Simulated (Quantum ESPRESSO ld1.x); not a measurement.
The numbers below are computed, except where a source is named.
Task: Cf IV, 95 electrons, occupied as [Rn] 5f9. Code: ld1.x of Quantum ESPRESSO 7.5. Model: scalar-relativistic Kohn-Sham, LDA (Slater exchange, Perdew-Zunger correlation), spin-polarised, spherical densities, point nucleus; open shells are filled with parallel spins first. Some entries of the table are withheld. Estimate them.

orbital,occ.,eigenvalue (eV),<1/r> (bohr^-1),<r^2> (bohr^2)
1s down,1,-135767,138.9,0.0002172
1s up,1,-135767,138.9,0.0002172
2s up,1,-26043.3,32.73,0.003219
2s down,1,-26043.2,32.73,0.003219
2p up,3,-21091.5,26.20,0.002993
2p down,3,-21091.4,26.20,0.002993
3s up,1,-6727.82,11.97,0.02066
3s down,1,-6727.17,11.97,0.02066
3p up,3,-5375.21,10.16,0.02280
3p down,3,-5374.53,10.16,0.02280
3d up,5,-4322.53,9.353,0.01909
3d down,5,-4321.98,9.354,0.01909
4s up,1,-1796.76,5.242,0.09408
4s down,1,-1796.28,5.242,0.09408
4p up,3,-1356.58,4.518,0.1121
4p down,3,-1356.14,4.518,0.1120
4d up,5,-956.203,4.078,0.1213
4d down,5,-955.715,4.079,0.1213
4f up,7,-545.916,3.741,0.1160
4f down,7,-545.236,3.741,0.1159
5s up,1,-433.664,2.416,0.3872
5s down,1,-431.644,2.421,0.3861
5p up,3,-293.274,2.057,0.4992
5p down,3,-290.784,2.061,0.4977
5d up,5,-157.557,1.724,(1)
5d down,5,-154.723,1.728,(2)
6s up,1,-86.2108,1.036,1.833
6s down,1,-83.7607,1.028,1.858
6p up,3,-52.4892,0.8134,(3)
6p down,3,-50.7257,0.8015,(4)
5f up,7,-34.2482,1.185,1.503
5f down,2,-31.5531,1.171,1.570

Result: 
(1) 5d up <r^2> (bohr^2): 0.6768
(2) 5d down <r^2> (bohr^2): 0.6754
(3) 6p up <r^2> (bohr^2): 2.833
(4) 6p down <r^2> (bohr^2): 2.905

The run behind this needed 1.1 s of wall time on one thread (processor not recorded).
